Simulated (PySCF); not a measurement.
Work out the structure from these simulated measurements.

Formula: C8H14InN.

| Item | Value |
| --- | --- |
| Dipole | 5.64 D [PBE0/def2-SVPD] |
| 13C NMR | chemical shifts (computed TMS as zero) by class: 143.3 (2 C), 131.7 (1 C), 120.2 (2 C), -8.8 (3 C) ppm [GIAO KT2/pcSseg-1 (def2-TZVP on In)] |
| UV, strongest line | among the 10 lowest singlet transitions: S9 at 5.64 eV (220 nm, f = 0.111) [TDDFT PBE0/def2-SVPD] |
| 1H NMR | chemical shifts (computed TMS as zero) by class: 8.40 (2 H), 7.51 (1 H), 7.11 (2 H), -0.22 (9 H) ppm [GIAO KT2/pcSseg-1 (def2-TZVP on In)] |
| Rotational structure | rotational constants A, B, C: 1.583, 0.508, 0.467 GHz [PBE0-D3(BJ)/def2-SVP] |
| UV, first state | lowest singlet excitation: 3.74 eV (331 nm, f = 0.023) [TDDFT PBE0/def2-SVPD] |
| Triplet | lowest triplet excitation (Tamm–Dancoff): 3.66 eV [TDA PBE0/def2-SVPD] |
| Polarisability | 141.0 au [PBE0/def2-SVPD] |
| NMR, other nuclei | isotropic shieldings of nuclei other than C and H, by class: -39 (1 N) ppm [GIAO KT2/pcSseg-1 (def2-TZVP on In)] |

Gas-phase values; electronic properties from PySCF, density fitting. Levels stand in brackets. One conformer (not necessarily the lowest) at the PBE0-D3(BJ)/def2-SVP geometry, without solvent, vibrations or thermal averaging. Atoms past krypton carry effective core potentials; spin–orbit coupling is left out. Each NMR value is the plain mean over a class of atoms that symmetry, rotation or inversion makes alike.

Question: Give a SMILES that accounts for the data.

Answer: 8 carbons fall into 4 classes; from least to most shielded: carbon bonded to C, N and H (143.3 ppm, 2 C), carbon bonded to 2 C and H (131.7 ppm), carbon bonded to 2 C and H (120.2 ppm, 2 C), carbon bonded to In and 3 H (-8.8 ppm, 3 C, up to 2.4 ppm apart in this geometry). Hydrogen classes from least to most shielded: 2 H on 2 like atoms (carbon bonded to C, N and H) (8.40 ppm), 1 H on a carbon bonded to 2 C and H (7.51 ppm), 2 H on 2 like atoms (carbon bonded to 2 C and H) (7.11 ppm), 9 H on 3 like atoms (carbon bonded to In and 3 H) (-0.22 ppm). The other shieldings belong to: -39 ppm, nitrogen bonded to 2 C and In. By its constants the optimised geometry is an asymmetric top. Structure: In(py)Me3, `[CH3][In]([CH3])([CH3])<-[n]1ccccc1`. The assignments are read from this structure; whether some other isomer fits the data as well wasn't checked. NMR values of atoms bound to In lack the spin–orbit term that these neighbours bring.

Wall time of the runs with 24 atoms in the input: KT2/pcSseg-1 In:def2-TZVP NMR shielding, 1.7 min; TDDFT PBE0/def2-SVPD, 2.3 min; PBE0-D3(BJ)/def2-SVP geometry optimisation, 6.3 min. They ran on one thread of Intel Xeon Platinum 8581C. The times give a sense of scale, and aren't a controlled comparison. The hosts were shared with other jobs.
